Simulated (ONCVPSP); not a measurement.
## Configuration tests for nobelium (ONCV)

No, optimised norm-conserving Vanderbilt (ONCV), made with ONCVPSP 4.0.1 (LDA (Perdew-Wang 92), scalar-relativistic). Core [Xe] 4f14 5d10, reference 5f14 6s2 6p6 7s2. Waves: 6s+7s: rc 1.80 bohr, ncon 4, nbas 9, qcut 6.3 1/bohr, 3 projectors, debl 0.4 Ha; 6p: rc 2.10 bohr, ncon 3, nbas 6, qcut 7.3 1/bohr, 2 projectors, debl 1 Ha; d scattering state at 0.19 Ha: rc 1.65 bohr, ncon 3, nbas 6, qcut 6.1 1/bohr, 1 projector; 5f: rc 0.95 bohr, ncon 5, nbas 8, qcut 12.6 1/bohr, 3 projectors, debl 3 Ha. Local part: polynomial inside 0.65 bohr (lpopt 4, dvloc0 2 Ha). Core correction: polynomial model core, fcfact 0.7.

In the d channel the program set the typed energies aside and used 0.050 Ha.

Energies are relative to the spin-unpolarised reference configuration 5f14 6s2 6p6 7s2; without spin polarisation the order of configurations can differ from experiment.

(1) Give the all-electron excitation energy and the error of the potential for: 5f14 6s2 6p6 7s1; 5f14 6s2 6p6 7s0; 5f13 6s2 6p6 7s0; 5f14 6s2 6p6 7s1.5.

Note: ghosts flagged at negative energy: s at -659.4 eV, p at -381.2 eV, d at -212.5 eV, f at -111.7 eV; GHOST(+) flagged for s at 382.5 eV. A true bound ghost makes a file unfit for plane-wave use.

Results:

(1)

```tsv
valence configuration	charge	ΔE all-electron (eV)	error AE − PS (meV)
5f14 6s2 6p6 7s1	+1	7.163	-5.2
5f14 6s2 6p6 7s0	+2	20.365	-14
5f13 6s2 6p6 7s0	+3	49.351	+26
5f14 6s2 6p6 7s1.5	+0.5	2.859	-2.1
```

Timing: the ONCVPSP run behind this needed 6.6 s of wall time on one thread (processor not recorded).
